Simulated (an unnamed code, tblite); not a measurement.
Spin states of [FeCp(C5H4CCH)]+ (C₁₂H₁₀Fe⁺), formally d⁵, each relaxed with PBE-D4/def2-SVP in the unnamed code. Electronic energies in the gas phase.

The xTB rows come from tblite. Correlated methods freeze 17 core orbitals; core or outer-core shells of Fe are correlated, in sets that lack core-valence functions. Single mean-field runs in def2-TZVP are fitted with def2-universal-jkfit.

Doublet geometry:

```xyz
23

Fe   -0.367    0.050   -0.208
C     0.611    1.672   -1.028
C    -0.801    1.935   -1.058
C    -1.425    0.922   -1.852
C    -0.410    0.024   -2.313
C     0.856    0.484   -1.808
H     1.367    2.271   -0.503
H    -1.316    2.755   -0.542
H    -2.503    0.822   -2.035
H    -0.573   -0.870   -2.928
H     1.832    0.017   -1.989
C     0.677   -0.808    1.470
C     2.056   -0.668    1.754
C     3.247   -0.570    2.028
C     0.076   -1.821    0.632
C    -1.338   -1.585    0.589
C    -1.618   -0.407    1.367
C    -0.378    0.085    1.892
H     4.298   -0.489    2.284
H     0.623   -2.632    0.136
H    -2.075   -2.201    0.057
H    -2.607    0.039    1.536
H    -0.236    0.975    2.518
```

Quartet geometry:

```xyz
23

Fe    0.2541    0.2207   -0.0483
C     2.0857    0.5791    0.8771
C     2.2234    0.8862   -0.5196
C     2.1664   -0.3597   -1.2615
C     1.9169   -1.4024   -0.3505
C     1.8047   -0.8266    0.9763
H     2.1409    1.2918    1.7108
H     2.4340    1.8755   -0.9471
H     2.2510   -0.4538   -2.3515
H     1.7659   -2.4608   -0.5981
H     1.6340   -1.3871    1.9051
C    -1.9224    0.2404    0.4696
C    -2.3865    0.3995    1.7945
C    -2.7982    0.5277    2.9436
C    -1.5159   -1.0243   -0.1487
C    -1.1029   -0.7527   -1.4854
C    -1.1093    0.6708   -1.6662
C    -1.6494    1.2759   -0.4754
H    -3.1771    0.6437    3.9528
H    -1.6134   -2.0081    0.3270
H    -0.7808   -1.4956   -2.2247
H    -0.8298    1.2100   -2.5804
H    -1.7914    2.3500   -0.2994
```

Sextet geometry:

```csv
atom,x (Å),y (Å),z (Å)
Fe1,-0.542,-0.195,0.304
C2,-0.752,-2.250,-0.481
C3,-0.950,-2.269,0.947
C4,0.311,-1.980,1.571
C5,1.279,-1.793,0.539
C6,0.630,-1.951,-0.726
H7,-1.514,-2.471,-1.241
H8,-1.891,-2.505,1.464
H9,0.496,-1.926,2.652
H10,2.338,-1.545,0.689
H11,1.103,-1.863,-1.713
C12,-0.143,1.794,-0.786
C13,-0.482,1.869,-2.152
C14,-0.776,1.939,-3.345
C15,1.154,1.468,-0.239
C16,1.048,1.453,1.178
C17,-0.308,1.741,1.536
C18,-1.065,1.922,0.336
H19,-1.030,2.011,-4.397
H20,2.055,1.273,-0.834
H21,1.863,1.240,1.880
H22,-0.705,1.815,2.558
H23,-2.119,2.222,0.258
```

Run but left out: HF/STO-3G, HF/def2-TZVP, MP2/def2-TZVP (doublet: ⟨S²⟩ 1.74 to 2.73, where a pure state has 0.75); HF/def2-SVP, MP2/def2-SVP, CCSD/def2-SVP, CCSD(T)/def2-SVP (flagged by the program: large difference); BHLYP-D4/def2-TZVP, B2PLYP/def2-TZVP (quartet: ⟨S²⟩ 4.18 to 4.23, where a pure state has 3.75).

Only these spin states were relaxed.

```json
{"level": "GFN2-xTB", "quartet − doublet (kJ/mol)": "132.3", "sextet − doublet (kJ/mol)": "236.2", "lowest of these": "doublet", "remarks": "–"}
{"level": "r2SCAN-D4/def2-TZVP", "quartet − doublet (kJ/mol)": "97.4", "sextet − doublet (kJ/mol)": "159.1", "lowest of these": "doublet", "remarks": "spin-contaminated (⟨S²⟩ 3.88) (quartet)"}
{"level": "ωB97X-V/def2-TZVP", "quartet − doublet (kJ/mol)": "105.1", "sextet − doublet (kJ/mol)": "171.6", "lowest of these": "doublet", "remarks": "spin-contaminated (⟨S²⟩ 3.90) (quartet)"}
{"level": "RPA@PBE/def2-TZVP", "quartet − doublet (kJ/mol)": "111.1", "sextet − doublet (kJ/mol)": "165.0", "lowest of these": "doublet", "remarks": "–"}
```

Q: Estimate the rows for GFN1-xTB, PBE-D4/def2-TZVP, PBE0-D4/def2-TZVP.

A: 
| level | quartet − doublet (kJ/mol) | sextet − doublet (kJ/mol) | lowest of these | remarks |
| --- | --- | --- | --- | --- |
| GFN1-xTB | 171.5 | 319.0 | doublet | – |
| PBE-D4/def2-TZVP | 120.8 | 203.9 | doublet | – |
| PBE0-D4/def2-TZVP | 81.7 | 132.5 | doublet | spin-contaminated (⟨S²⟩ 3.95) (quartet) |

The xTB methods have no term that favours high spin, so they put low spin too low.

Q: How do the metal–ligand distances follow the spin state?

A: 
| state | donor atoms | mean metal–ligand distance (Å) | range (Å) | Mulliken spin on the metal (PBE0) |
| --- | --- | --- | --- | --- |
| doublet | 10 | 2.096 | 2.06–2.15 | 1.33 |
| quartet | 10 | 2.202 | 2.08–2.34 | 3.06 |
| sextet | 10 | 2.323 | 2.18–2.45 | 3.89 |

⟨S²⟩ at PBE0-D4/def2-TZVP: doublet 0.80 (pure 0.75), quartet 3.95 (pure 3.75), sextet 8.78 (pure 8.75).

Run times (inputs of 23 atoms), on AMD EPYC 7R13 plus one NVIDIA H100 GPU, for example: PBE-D4/def2-TZVP single point in the unnamed code (3 runs), 3.9 to 5.5 s each on one NVIDIA H100 GPU, with 2 threads; PBE0-D4/def2-TZVP single point in the unnamed code (3 runs), 4.2 to 8.5 s each on one NVIDIA H100 GPU, with 2 threads; r2SCAN-D4/def2-TZVP single point in the unnamed code (3 runs), 6.5 to 7.5 s each on one NVIDIA H100 GPU, with 2 threads; wB97X-V/def2-TZVP single point in the unnamed code (3 runs), 12 to 17 s each on one NVIDIA H100 GPU, with 2 threads; PBE-D4/def2-SVP relaxation in the unnamed code (3 runs), 14 to 45 s each on one NVIDIA H100 GPU, with 2 threads. The times give a sense of scale, and aren't a controlled comparison. The hosts and some GPUs were shared, so the times are rough. The unnamed code was a development build.
